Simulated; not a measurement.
Reactions of CH₅BO₂Te (`C[Te]B(O)O`).

Gas-phase electronic energies from the program, PBE0-D4/def2-TZVP geometries. CCSD(T)/CBS is the MP2 limit (def2-TZVPP, def2-QZVPP) plus CCSD(T) − MP2 in def2-TZVPP, frozen cores. This one scheme is used for every species. Functionals use def2-TZVPP. Elements past krypton have def2 core potentials. For Ge, Te outer-core shells are correlated without core-valence functions, which leaves a few kJ/mol of doubt a bond. Scalar relativity is left out up to krypton. One conformer a species, not always the lowest.

| reaction | CCSD(T)/CBS(def2) (kJ/mol) |
| --- | --- |
| `C[Te]B(O)O` + `C[NH][AlH2]` → `C[N](C)[AlH2]` + `OB(O)[TeH]` | 44 |
| `C[Te]B(O)O` + `[CH3][Zn][NH2]` → `[CH3][Zn][Te]C` + `NB(O)O` | -146 |
| `C[Te]B(O)O` + `C[SiH2][NH][GeH3]` → `C[SiH2][Te]B(O)O` + `C[NH][GeH3]` | ? |
| `C[Te]B(O)O` + `CO[SiH](N)F` → `C[Te][SiH](N)F` + `COB(O)O` | -24 |
| `C[Te]B(O)O` + trifluoromethane → `C[Te]C(F)(F)F` + `OBO` | 90 |
| `C[Te]B(O)O` + `CC(C)O[SiH2]Cl` → `CC(C)[Te]B(O)O` + `CO[SiH2]Cl` | 23 |
| `C[Te]B(O)O` + `[CH3][ZnH]` → `[CH3][Zn][Te]C` + `OBO` | -85 |
| `C[Te]B(O)O` + `O[SiH](F)[SiH3]` → `C[Te][SiH](O)F` + `OB(O)[SiH3]` | ? |
| `C[Te]B(O)O` + `CC=S` → `C[Te]C(C)=S` + `OBO` | ? |
| `C[Te]B(O)O` + `BN[SiH2]C` → `BN(C)[SiH2]C` + `OB(O)[TeH]` | 49 |

Fill in the missing values. (Best estimate.)

The program gave: `C[Te]B(O)O` + `C[SiH2][NH][GeH3]` → `C[SiH2][Te]B(O)O` + `C[NH][GeH3]`: +43.5 kJ/mol; `C[Te]B(O)O` + `O[SiH](F)[SiH3]` → `C[Te][SiH](O)F` + `OB(O)[SiH3]`: +7.7 kJ/mol; `C[Te]B(O)O` + `CC=S` → `C[Te]C(C)=S` + `OBO`: +28.9 kJ/mol.

Largest T1 diagnostic: 0.016, for `CC=S`.

Wall-clock times of runs on species here (5 to 16 atoms): PBE0-D4/def2-TZVPP single point (27 runs), 0.65 to 9.5 s each on 2 to 4 threads, plus one NVIDIA H100 GPU for 3 of the runs; PBE0-D4/def2-TZVP vibrational analysis (22 runs), 11 s to 5.2 min each on 2 to 4 threads, plus one NVIDIA H100 GPU for one of the runs. They ran on various AMD EPYC, Arm Neoverse and Intel Xeon processors (where recorded). Some hosts and some GPUs were shared, and the program was a development build.
